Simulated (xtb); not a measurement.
Here is a job for xtb.
```
$ xtb mol.xyz --gfn 1 --chrg -1 --vipea --json

# file mol.xyz
8

C     -0.01075075     0.96016996     0.09341244
C      0.75577748    -0.34450835     0.02662440
C     -0.74825136    -0.36088374     0.02184688
H     -0.01259673     1.43179750    -0.94199642
H      1.25539163    -0.74361368    -0.87634220
H      1.26166067    -0.70938769     0.92963389
H     -1.25179611    -0.73675342     0.92164993
H     -1.23331166    -0.77070990    -0.88424753
```

Task: What does this run give for the vertical ionisation energy (with the method's empirical shift), vertical electron affinity (with the method's empirical shift)?

Result: 
```
Item                                                               Result
--------------------------------------------------------------  ---------
vertical ionisation energy (with the method's empirical shift)    1.44 eV
vertical electron affinity (with the method's empirical shift)  -11.52 eV
```
The molecule is the cyclopropyl anion, so the ionisation energy is that of detaching its extra electron. The electron affinity is for making a dianion, which isn't bound in the gas phase: the small atom-centred basis keeps the added electron on the molecule, so this value is an artefact of the basis and no physical affinity.
